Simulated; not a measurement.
All-electron atom: He II in 1s0.5 2p0.5 (fractional occupations, a model configuration). All-electron calculation, scalar-relativistic Kohn-Sham, exchange-only LDA, spin-polarised, spherical densities, point nucleus; open shells are filled with parallel spins first. Program: a radial shooting solver on a logarithmic mesh with Libxc functionals.

Unscreened Slater integrals over Kohn-Sham orbitals (eV). They are taken over the spin-up orbitals. Empty in this configuration: 2s.

integral,value
"F0(2p,2p)",8.5452
"F2(2p,2p)",4.0786
"F0(2p,1s)",11.632
"G1(2p,1s)",1.9490
"F0(2p,2s)",7.8991
"G1(2p,2s)",4.5937
"F0(1s,1s)",34.525
"F0(1s,2s)",10.428
"G0(1s,2s)",0.95396
"F0(2s,2s)",7.4814

Derived for the open shells (J is the average intra-shell exchange parameter used in DFT+U). 2p: J = F2/5 = 0.8157 eV.

The run behind this needed 0.03 s on one thread (processor not recorded).
